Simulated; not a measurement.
Task: The hassium ion Hs4+, 104 electrons, occupied as [Hg] 5f14 6p5 6d5 (not the ground configuration). Calculated with a radial shooting solver on a logarithmic mesh with Libxc functionals: Dirac Kohn-Sham, BLYP, spin-unpolarised, spherical densities, finite nucleus; open shells fill j = l - 1/2 first; Fermi nuclear charge, rms radius 5.97 fm (estimated from 0.836 A^(1/3) + 0.57 fm). Some entries of the table are withheld. Estimate them.

orbital,occ.,eigenvalue (eV),<r^2> (bohr^2)
1s1/2,2,-173530.6,0.0001601
2s1/2,2,-34669.96,0.002289
2p1/2,2,-33722.66,0.001497
2p3/2,4,-24888.74,0.002647
3s1/2,2,-9218.272,0.01503
3p1/2,2,-8759.964,0.01319
3p3/2,4,-6642.320,0.01917
3d3/2,4,-5922.492,0.01408
3d5/2,6,-5544.121,0.01562
4s1/2,2,-2603.004,0.06781
4p1/2,2,-2381.730,(1)
4p3/2,4,-1787.541,(2)
4d3/2,4,(3),0.08658
4d5/2,6,(4),0.09369
4f5/2,6,(5),0.08150
4f7/2,8,(6),0.08466
5s1/2,2,-677.8455,0.2667
5p1/2,2,-581.2527,0.2788
5p3/2,4,-416.4127,0.3807
5d3/2,4,-275.4336,0.4391
5d5/2,6,-251.6354,0.4772
6s1/2,2,-147.6542,1.168
6p1/2,2,(7),1.363
5f5/2,6,-88.9836,0.7300
5f7/2,8,-84.4570,0.7677
6p3/2,3,(8),1.987
6d3/2,4,-46.3326,3.292
6d5/2,1,-43.6353,3.635
7s1/2,0,-42.9245,5.891
7p1/2,0,-34.6064,7.490
7p3/2,0,-29.1586,10.13

Result: 
(1) 4p1/2 <r^2> (bohr^2): 0.06607
(2) 4p3/2 <r^2> (bohr^2): 0.09055
(3) 4d3/2 eigenvalue (eV): -1441.526
(4) 4d5/2 eigenvalue (eV): -1341.901
(5) 4f5/2 eigenvalue (eV): -886.6890
(6) 4f7/2 eigenvalue (eV): -857.8465
(7) 6p1/2 eigenvalue (eV): -114.9312
(8) 6p3/2 eigenvalue (eV): -83.5177

Run time: the run behind this took 0.28 s (wall time) on one thread (processor not recorded).
